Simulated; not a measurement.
Reactions of CH₅BO (`CBO`).

Gas-phase electronic energies from the program, PBE0-D4/def2-TZVP geometries. CCSD(T)/CBS adds triple-zeta CCSD(T) − MP2 to the extrapolated MP2 energy (def2 sets, frozen cores). This one scheme is used for every species. DFT in def2-TZVPP. One conformer a species, not always the lowest.

```json
{"reaction": "`CBO` + `FC1=CCC1` → `CC1=C(F)CC1` + `BO`", "ωB97X-V (eV)": "0.34", "CCSD(T)/CBS(def2) (eV)": "0.35"}
{"reaction": "`CBO` + `C=C=C` → `C=C=CC` + `BO`", "ωB97X-V (eV)": "0.47", "CCSD(T)/CBS(def2) (eV)": "0.47"}
{"reaction": "`CBO` + `[SiH3]N[SiH3]` → `CBN([SiH3])[SiH3]` + H₂O", "ωB97X-V (eV)": "0.34", "CCSD(T)/CBS(def2) (eV)": "0.24"}
{"reaction": "`CBO` + H₂O → `OBO` + CH₄", "ωB97X-V (eV)": "-1.41", "CCSD(T)/CBS(def2) (eV)": "-1.37"}
{"reaction": "`CBO` + `BC` → `BCBC` + H₂O", "ωB97X-V (eV)": "1.34", "CCSD(T)/CBS(def2) (eV)": "1.27"}
{"reaction": "`CBO` + `O[SiH2]F` → `CBO[SiH2]F` + H₂O", "ωB97X-V (eV)": "0.10", "CCSD(T)/CBS(def2) (eV)": "0.05"}
{"reaction": "`CBO` + `C#CO` → `OBC#CO` + CH₄", "ωB97X-V (eV)": "-0.60", "CCSD(T)/CBS(def2) (eV)": "-0.61"}
{"reaction": "`CBO` + `C=CF` → `C=C(F)BO` + CH₄", "ωB97X-V (eV)": "-0.27", "CCSD(T)/CBS(def2) (eV)": "-0.29"}
```

Largest T1 diagnostic: 0.015, for `OBC#CO`.

Wall times of runs on species here: PBE0-D4/def2-TZVP vibrational analysis (17 runs), 0.8 s to 5 min each. They ran on 2 to 4 threads of various AMD EPYC, Arm Neoverse and Intel Xeon processors (where recorded), plus one NVIDIA H100 GPU for one of the runs. Some shared hosts and GPUs; development build.
